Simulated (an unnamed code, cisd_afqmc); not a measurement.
System: C5H7N, charge 0, singlet. C5H7N (1-methylpyrrole, SMILES c1n(ccc1)C).
B3LYP-D3(BJ)/def2-TZVP minimum from the unnamed code:
```xyz
13

C      2.0514     0.0047     0.2556
N      0.6114     0.0041     0.1220
C     -0.1792    -1.1144     0.0561
C     -1.4744    -0.7139    -0.1751
C     -1.4672     0.7032    -0.2588
C     -0.1679     1.1150    -0.0756
H      2.3719     0.9177     0.7558
H      2.5450    -0.0553    -0.7176
H      2.3629    -0.8463     0.8600
H      0.2443    -2.0964     0.1818
H     -2.3296    -1.3631    -0.2607
H     -2.3158     1.3465    -0.4208
H      0.2656     2.1007    -0.0661
```

Quantity: enthalpy of formation at 298 K (by atomisation, with harmonic B3LYP-D3(BJ) thermal terms and the atoms' measured values of the G2/97 table; no spin-orbit terms), in kJ/mol. UHF or UKS for unpaired electrons; spin-orbit terms are left out. Cores are frozen in correlated methods. Rows without X2C or -DK are non-relativistic. AFQMC is phaseless with a CISD trial state; ± is one standard error, without the phaseless bias. Outlying blocks are dropped, and bars are widened where a walk drifts. Over all cases where full CI ran beside it in this data, AFQMC minus full CI had a median of +0.1 mEh and passed +0.4 mEh in a tenth of the cases. CBS(X,Y): correlation extrapolated as X^-3, Hartree-Fock from the larger set. A bracket is a step between two methods taken in the basis named. 'core' is core correlation in cc-pwCVTZ, 'X2C' scalar relativity in cc-pVTZ-DK, both at CCSD(T). Where a partner has so few electrons that a lower coupled-cluster level is exact, that level stands in.

Measured: 24.6 kcal/mol, 103.1 kJ/mol (CRC Handbook, as tabulated in the package chemicals); atomic spin-orbit terms, which the calculations lack, would raise the computed values.

| level | program | enthalpy of formation at 298 K (kJ/mol) | error against that value |
|---|---|---|---|
| HF/cc-pVTZ | unnamed code | 1687.9 | 1584.8 |
| MP2/cc-pVTZ | unnamed code | 131.4 | 28.3 |
| CCSD/cc-pVTZ | unnamed code | 371.3 | 268.2 |
| CCSD(T)/cc-pVQZ | unnamed code | 180.1 | 77.0 |
| AFQMC/CISD/cc-pVTZ | cisd_afqmc | 266.4 ± 2.0 | 163.3 |
| CCSD(T)/CBS(cc-pVTZ,cc-pVQZ) + [AFQMC/CISD - CCSD(T)]/cc-pVTZ | unnamed code + cisd_afqmc | 121.8 ± 2.0 | 18.7 |
| CCSD(T)/CBS(cc-pVTZ,cc-pVQZ) + [AFQMC/CISD - CCSD(T)]/cc-pVTZ + core + X2C | unnamed code + cisd_afqmc | 99.1 ± 2.0 | -4.0 |
